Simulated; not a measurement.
Program: an electronic-structure code.

Input:

```yaml
crystal:
  periodic: [false, false, false]
  atoms:
    - { symbol: C, position_ang: [-1.241862, 0.510359, -1.274378] }
    - { symbol: Te, position_ang: [-1.7241, 0.005098, 0.810259] }
    - { symbol: Si, position_ang: [0.662741, -0.625251, 1.231731] }
    - { symbol: O, position_ang: [1.64945, 0.644778, 0.695319] }
    - { symbol: H, position_ang: [-1.164217, -0.411701, -1.878271] }
    - { symbol: H, position_ang: [-0.288965, 1.068563, -1.26547] }
    - { symbol: H, position_ang: [-2.058453, 1.152152, -1.652199] }
    - { symbol: H, position_ang: [1.069701, -1.875011, 0.486258] }
    - { symbol: H, position_ang: [0.789443, -0.863874, 2.711965] }
    - { symbol: H, position_ang: [2.389462, 0.343787, 0.137685] }
magnetization:
  spin_polarized: true
basis:
  gaussian: { orbitals: def2-SVP }
hamiltonian:
  xc: revpbe
  dispersion: d4
neb:
  order_check: false
  images: 5
  f_tol: 0.03
  max_iterations: 8
  max_displacement: 0.5
  optimiser: lbfgs
  final_atoms:
    - { symbol: C, position_ang: [-1.241862, 0.510359, -1.274378] }
    - { symbol: Te, position_ang: [-1.7241, 0.005098, 0.810259] }
    - { symbol: Si, position_ang: [0.662741, -0.625251, 1.231731] }
    - { symbol: O, position_ang: [1.64945, 0.644778, 0.695319] }
    - { symbol: H, position_ang: [-1.164217, -0.411701, -1.878271] }
    - { symbol: H, position_ang: [-0.288965, 1.068563, -1.26547] }
    - { symbol: H, position_ang: [-2.058453, 1.152152, -1.652199] }
    - { symbol: H, position_ang: [1.069701, -1.875011, 0.486258] }
    - { symbol: H, position_ang: [0.789443, -0.863874, 2.711965] }
    - { symbol: H, position_ang: [2.389462, 0.343787, 0.137685] }
  initial_path: idpp
```

Run as:

```bash
$ dft run input.yaml --threads 2 --pin off --max-ram 3072MiB --backend cpu --events-out ev --progress --plain --runs-dir out
```

What happens when this is run?

The input was rejected before any iteration.

```
Error: invalid value for `neb.final_atoms`: is identical to crystal.atoms — the two endpoints must differ for a path to exist
```

The revPBE-D4/def2-SVP path search behind this (10 atoms in its input) lasted 0.03 s of wall time on 2 threads of Arm Neoverse V1. The host was shared, and the program was a development build.
